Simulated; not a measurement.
Consider the substitution at a C–C bond: `C=CCCCCCCCC` + `OC(F)(F)F` → `C=CCOC(F)(F)F` + `CCCCCCC`.

Computed with an electronic-structure code on PBE0-D4/def2-TZVP structures; ΔE is electronic, products minus reactants. CCSD(T)/CBS adds triple-zeta CCSD(T) − MP2 to the extrapolated MP2 energy (def2 sets, frozen cores). Each species was taken in one conformer, which may not be the lowest.

```csv
level,ΔE (kcal/mol)
MP2/def2-TZVPP,8.7
CCSD(T)/def2-TZVPP,6.7
```

**Question.** What does CCSD(T)/CBS give? (Best estimate.)

**Answer.** The program gave: +6.7 kcal/mol. The listed levels differ from it by 2.0, 0.0 kcal/mol.

Largest T1 diagnostic among the species: 0.012.

The D4 term adds +3.7 kcal/mol with B3LYP and +2.4 kcal/mol with PBE0; it sums over pairs of atoms, weighted by their polarisabilities, and B3LYP, whose exchange is more repulsive, gets the larger term. In def2-TZVPP, CCSD(T) changes the Hartree–Fock value by +6.8 kcal/mol (the triples alone add +0.7 kcal/mol) and MP2 changes it by +8.8 kcal/mol.

B3LYP here is the variant with VWN-RPA as its local correlation; programs differ in this.

CCSD(T)/CBS has its own doubt, a few kJ/mol and more with outer-core shells, so smaller differences from it don't rank the levels.

Wall-clock times of runs on species here (6 to 30 atoms): PBE0-D4/def2-TZVPP single point (4 runs), 1.6 to 12 s each on 2 to 4 threads, plus one NVIDIA H100 GPU for 3 of the runs; PBE0-D4/def2-TZVP vibrational analysis, 60 s on 2 threads. The processor was AMD EPYC 7R13 (where recorded). Some hosts and some GPUs were shared, and the program was a development build.
